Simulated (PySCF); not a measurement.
Someone meant to run MP2/STO-3G (PySCF) on O₃S, charge -1, doublet, geometry from GFN2-xTB (a state made from the parent by changing its charge; the spin is typed, not shown lowest) (in this run its highest filled SCF level lies above zero, so its values depend strongly on the basis, on diffuse functions most of all).

Here is a job for PySCF.
```python
from pyscf import gto, scf, mp

mol = gto.Mole()
mol.atom = '''
O 
S  1 1.492245
O  2 1.492245 1 112.885500
O  2 1.492245 3 112.885500 1 129.521579
'''
mol.basis = 'sto-3g'
mol.charge = -1
mol.spin = 1
mol.verbose = 4
mol.build()

mf = scf.UHF(mol)
mf.max_cycle = 3
mf.kernel()

pt = mp.MP2(mf)
pt.kernel()
print('E(MP2) = %.10f' % pt.e_tot)
mf.analyze()
```

The end of the log (the SCF cycles and the MP2 step come earlier and are left out):

```
spin_pop of  3 O 2px      -0.00415
spin_pop of  3 O 2py       0.26820
spin_pop of  3 O 2pz      -0.00271
 ** Mulliken Spin Density (per atom)  **
spin density of  0 O =      0.26202
spin density of  1 S =      0.21393
spin density of  2 O =      0.26202
spin density of  3 O =      0.26202
 ** Mulliken pop alpha/beta on meta-lowdin orthogonal AOs **
 ** Mulliken pop       alpha | beta **
pop of  0 O 1s        0.99997 | 0.99997
pop of  0 O 2s        0.94133 | 0.94064
pop of  0 O 2px       0.57968 | 0.52134
pop of  0 O 2py       0.97459 | 0.80514
pop of  0 O 2pz       0.95739 | 0.92384
pop of  1 S 1s        1.00000 | 1.00000
pop of  1 S 2s        0.99986 | 0.99986
pop of  1 S 3s        0.77842 | 0.73468
pop of  1 S 2px       0.99973 | 0.99974
pop of  1 S 2py       0.99987 | 0.99980
pop of  1 S 2pz       0.99975 | 0.99974
pop of  1 S 3px       0.53483 | 0.54246
pop of  1 S 3py       0.76245 | 0.60046
pop of  1 S 3pz       0.56623 | 0.55046
pop of  2 O 1s        0.99997 | 0.99997
pop of  2 O 2s        0.94133 | 0.94064
pop of  2 O 2px       0.88870 | 0.89286
pop of  2 O 2py       0.97459 | 0.80514
pop of  2 O 2pz       0.64836 | 0.55232
pop of  3 O 1s        0.99997 | 0.99997
pop of  3 O 2s        0.94133 | 0.94064
pop of  3 O 2px       0.88870 | 0.89286
pop of  3 O 2py       0.81541 | 0.54721
pop of  3 O 2pz       0.80755 | 0.81026
In total            21.00000 | 20.00000
 ** Mulliken atomic charges   ( Nelec_alpha | Nelec_beta ) **
charge of  0O =     -0.64389  (     4.45296      4.19093 )
charge of  1S =      0.93167  (     7.64113      7.42720 )
charge of  2O =     -0.64389  (     4.45296      4.19093 )
charge of  3O =     -0.64389  (     4.45296      4.19093 )

WARN: System has nonzero charge -1; the dipole moment is origin-dependent.
Location of origin: [0. 0. 0.]

Dipole moment(X, Y, Z, Debye): -6.38623, -2.49871, -1.17790
```

**Question.** Diagnose this run.

**Answer.** max_cycle is too small for the SCF. The SCF stops unconverged after 3 cycles (earlier in the log: `SCF not converged.`), and MP2 and the population analysis still run on those orbitals. Mend: leave the default of 50.
```diff
 mf = scf.UHF(mol)
-mf.max_cycle = 3
 mf.kernel()
```
The mended run converges to -614.33618 Eh.
